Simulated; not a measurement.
Reactions of `CS[SiH2]O`.

Isolated molecules relaxed with PBE0-D4/def2-TZVP; ΔE leaves out vibrations. CCSD(T)/CBS is the MP2 limit (def2-TZVPP, def2-QZVPP) plus CCSD(T) − MP2 in def2-TZVPP, frozen cores. This one scheme is used for every species, atoms too. DFT in def2-TZVPP. Open shells (•) are unrestricted, without spin–orbit coupling. Spin–orbit coupling would lower the free atoms: a little for C, O, S, Si. Each species was taken in one conformer, which may not be the lowest.

```
                                                                reaction  HF/CBS(def2) (kJ/mol)  ωB97X-V (kJ/mol)  PBE-D4 (kJ/mol)  CCSD(T)/CBS(def2) (kJ/mol)
`CS[SiH2]O` + `[F][AlH][NH][SiH3]` → `C[N]([SiH3])[AlH][F]` + `O[SiH2]S`                     36                33               34                          36
                    `CS[SiH2]O` + `C[SiH2]N` → `C[SiH2]N[SiH2]O` + CH₃SH                    -20                -9                1                         -10
                                 `CS[SiH2]O` → C• + 6 H• + O• + S• + Si•                   2577              3527             3540                        3523
                                 `CS[SiH2]O` + `BO` → `BO[SiH2]SC` + H₂O                      9                11               13                           6
                                  `CS[SiH2]O` → `[CH3]`• + `O[SiH2][S]`•                    188               329              329                         329
            `CS[SiH2]O` + `N[Si](O)(O)O` → `O[SiH2]N[Si](O)(O)O` + CH₃SH                    -20               -13               -2                         -12
                                   `CS[SiH2]O` + H₂S → `CS[SiH2]S` + H₂O                     53                36               23                          31
                                           `CS[SiH2]O` → H₂O + `CS[SiH]`                    266               269              237                         252
                            `CS[SiH2]O` + `OCO` → `O[SiH2]C(O)O` + CH₃SH                     95                87               91                          91
                   `CS[SiH2]O` + `C=C(F)CS` → `C/C=C(\F)CS` + `O[SiH2]S`                    -24               -23              -22                         -23
```

Largest T1 diagnostic: 0.016, for `CS[SiH]`.

Wall-clock times of runs on species here (3 to 14 atoms): PBE-D4/def2-TZVPP single point (21 runs), 0.2 to 9.5 s each on 2 to 4 threads, plus one NVIDIA H100 GPU for 3 of the runs; wB97X-V/def2-TZVPP single point (21 runs), 0.45 to 21 s each on 2 to 4 threads, plus one NVIDIA H100 GPU for 3 of the runs; PBE0-D4/def2-TZVP relaxation (21 runs), 0.6 to 95 s each on 2 to 4 threads, plus one NVIDIA H100 GPU for 3 of the runs; PBE0-D4/def2-TZVP vibrational analysis (14 runs), 0.8 s to 3 min each on 2 to 4 threads. They ran on various AMD EPYC, Arm Neoverse and Intel Xeon processors (where recorded). Some hosts and some GPUs were shared, so the times are rough. The program was a development build.
